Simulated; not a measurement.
Someone proposes this structure and relaxes it. Ge2Te2, start arrangement: linear chain, atoms in the order Ge-Te-Ge-Te.

```xyz
4

Ge     0.0000     0.0000    -3.8685
Te     0.0000     0.0000    -1.2895
Ge     0.0000     0.0000     1.2895
Te     0.0000     0.0000     3.8685
```
Charge 0, spin multiplicity 1.

Problem. Where does a relaxation with PBE0-D3(BJ)/def2-TZVP with def2 ECPs, restricted as run take it?

Solution. After 8 energy evaluations the energy has fallen by 1.78 eV and it ends as separated GeTe + GeTe (closest contact Te2···Ge3 4.2 Å). Against the start: No longer counted as bonds: Te2–Ge3 (2.58 → 4.22 Å). The end point (C∞v): not proven a minimum (small imaginary modes left: 11i, 11i, 5i, 5i cm⁻¹).

Final geometry:
```xyz
4

Ge     0.0000     0.0000    -4.4527
Te     0.0000     0.0000    -2.1121
Ge     0.0000     0.0000     2.1124
Te     0.0000     0.0000     4.4524
```

Another start of this set ends 1.60 eV lower at this level (a puckered four-membered ring of alternating Ge and Te with four equal Ge–Te bonds; C2v). Spin–orbit coupling is left out, which matters for heavy atoms. The multiplicity was held at 1; other spin states were not compared, and one may lie lower. Distances between the pieces and their soft modes are only loosely converged. Bonds are judged by distance (1.2 times the sum of covalent radii, 1.32 for bridging hydrogen, 1.5 where pieces are held stiffly; atoms across a flat four-ring of two O, N, S or halogen bridges, and doubly bridged s-block atoms, are not joined).
